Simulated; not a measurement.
Kinetic energies: the exact non-interacting value of the Kohn-Sham orbitals and orbital-free approximations, in hartree. Species: Cs4+ [Kr] 4d10 5s2 5p3; Pd17+ [Ar] 3d10 4s1; Sc3+ [Ar]. Calculated with a radial shooting solver on a logarithmic mesh with Libxc functionals: non-relativistic Kohn-Sham, exchange-only PBE, spin-polarised, spherical densities, point nucleus. Every spin shell is full or empty, so the densities are truly spherical. Functionals are evaluated on that one density, not self-consistently.

functional	Cs4+	Pd17+	Sc3+
exact	7549.43	4827.52	757.994
Thomas-Fermi	7159.0	4563.4	705.71
von Weizsacker	3043.9	2122.1	424.64
LC94	7552.9	4834.8	758.44
APBEK	7556.5	4837.6	759.29
Pearson	7480.4	4782.8	747.36
PG1	8644.9	5618.1	925.50
DePristo-Kress	7539.8	4827.9	758.01
Ernzerhof	7517.1	4815.8	756.89

Cost: 3 timed runs behind this took 0.18 to 0.3 s of wall time each, on one thread (processor not recorded).
